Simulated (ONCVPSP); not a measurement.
# Pseudopotential generation for americium: ONCV, PBE, fully relativistic.

ONCVPSP 4.0.1 input, shortened (lines: element, Z, core and valence counts, functional; n l f; lmax; l rc ep ncon nbas qcut; lloc lpopt rc5 dvloc0; l nproj debl; icmod fcfact rcfact), PBE, fully relativistic:

```
  Am 95.00   15    3        4      upf
    1    0    2.00
    2    0    2.00
    2    1    6.00
    3    0    2.00
    3    1    6.00
    3    2   10.00
    4    0    2.00
    4    1    6.00
    4    2   10.00
    4    3   14.00
    5    0    2.00
    5    1    6.00
    5    2   10.00
    6    0    2.00
    6    1    6.00
    5    3    6.00
    6    2    1.00
    7    0    2.00
    3
    0    2.70    0.00    3    7    3.10
    1    3.10    0.21    4    9    2.80
    2    3.75    0.00    4    9    3.70
    3    1.35    0.00    4    8   13.60
    4    5    1.15    0.00
    0    2    1.10
    1    2    3.00
    2    2    1.60
    3    3    2.10
    3    2.00    1.30
```

Open shells are filled in proportion to 2j + 1.

All-electron outer shells of the reference configuration (PBE, scalar-relativistic, ld1.x):

```csv
shell,level (eV),outermost node (bohr),outermost maximum (bohr)
6p,-25.33,0.83,1.50
5f,-5.99,0.41,0.95
7s,-4.45,1.64,3.31
6d,-2.10,1.00,2.27
7p,-1.12,2.09,4.81
```

(1) Does the generator finish with these settings?

Results:

(1) No. ONCVPSP 4.0.1 stopped with "ERROR pspot: first pseudo wave function has node, program will stop": the optimised pseudo-wave of the first projector has a node, so the radial equation cannot be inverted for a potential. It happened in the s channel.

The ONCVPSP run behind this lasted 0.8 s of wall time on one thread (processor not recorded).
